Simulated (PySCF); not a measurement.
Geometry (Å), X unknown:
| atom | x | y | z |
| --- | --- | --- | --- |
| X1 | 1.21 | 1.26 | -0.01 |
| Cl2 | 3.54 | 1.27 | -0.04 |
| Cl3 | 1.10 | 3.59 | -0.03 |
| C4 | -0.70 | 1.34 | 0.01 |
| N5 | -1.86 | 1.46 | 0.01 |
| C6 | -3.23 | 1.73 | 0.02 |
| H7 | -3.39 | 2.82 | 0.00 |
| H8 | -3.70 | 1.32 | 0.93 |
| H9 | -3.72 | 1.28 | -0.86 |
| C10 | 1.39 | -0.64 | 0.00 |
| N11 | 1.55 | -1.79 | 0.01 |
| C12 | 1.88 | -3.16 | 0.00 |
| H13 | 2.97 | -3.28 | -0.06 |
| H14 | 1.41 | -3.66 | -0.86 |
| H15 | 1.52 | -3.63 | 0.93 |

Total charge 0, multiplicity 1, PBE0-D3(BJ)/def2-SVP geometry.

GIAO shieldings of the other atoms, PBE0, x2c-TZVPall-2c with free s on X and pcSseg-1 elsewhere, two-component X2C with screened spin–orbit coupling, gas phase (PySCF).

```tsv
atoms	spin-free (ppm)	with spin–orbit (ppm)
Cl2/Cl3	962.2	995.3
N5/N11	103.9	101.7
C4/C10	34.7	56.3
C6/C12	156.8	156.8
H7/H8/H9/H13/H14/H15	27.95	28.06
```

The difference holds spin–orbit coupling and the nuclei's own spin-dependent field terms, which count from fluorine on.

Task: What is X, and roughly what is its own shielding with spin–orbit coupling?

Result: X is platinum (Pt); σ = 7131 ppm at X1. The compound is cis-PtCl2(CNMe)2, C$_{4}$H$_{6}$Cl$_{2}$N$_{2}$Pt.

Of two timed runs behind this (inputs of 15 atoms), the shorter took 4.1 min of wall time and the longer 16 min, on one thread of Intel Xeon Platinum 8259CL. The hosts were shared with other jobs, which can slow a run.
